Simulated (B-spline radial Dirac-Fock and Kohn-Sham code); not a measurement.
# Form factor and incoherent scattering function of B³⁺

System: boron as B³⁺ in the configuration 1s2, inside a Watson sphere of charge -3 and radius 3 Å (a model of the Madelung potential; inside it an electron's potential energy is raised by 14.4 eV).

Calculated with a B-spline atomic structure program, using Dirac-Fock orbitals of the configuration average with a finite nucleus. f₀ is the Fourier transform of the spherical electron density, S the Waller-Hartree incoherent function, and s = sin θ/λ. The electron scattering factor follows from the Mott-Bethe formula f_e = 0.023934 Å⁻¹·(Z − f₀)/s².

```
s (Å⁻¹)     f₀      S  f_e (Å)
      0  2.000  0.000        –
   0.05  1.995  0.010   28.771
    0.1  1.979  0.041    7.230
   0.15  1.954  0.091    3.240
    0.2  1.919  0.159    1.843
   0.25  1.876  0.241    1.196
    0.3  1.825  0.335    0.844
   0.35  1.767  0.438    0.632
    0.4  1.704  0.548    0.493
   0.45  1.637  0.660    0.397
    0.5  1.567  0.773    0.329
    0.6  1.421  0.991    0.238
    0.7  1.274  1.189    0.182
    0.8  1.131  1.360    0.145
    0.9  0.998  1.502    0.118
      1  0.875  1.617    0.099
    1.1  0.765  1.708    0.084
    1.2  0.667  1.778    0.072
    1.4  0.505  1.872    0.055
    1.6  0.383  1.927    0.043
    1.8  0.292  1.957    0.035
      2  0.225  1.975    0.029
    2.5  0.121  1.993    0.019
      3  0.069  1.998    0.013
    3.5  0.042  1.999    0.010
      4  0.026  2.000    0.007
      5  0.012  2.000    0.005
      6  0.006  2.000    0.003
```

f₀ starts at the number of electrons, 2, and has fallen to half at s ≈ 0.90 Å⁻¹. The sum of ⟨r²⟩ over the electrons is 0.2836 bohr². For an ion f_e diverges as s goes to zero, because of the net charge.
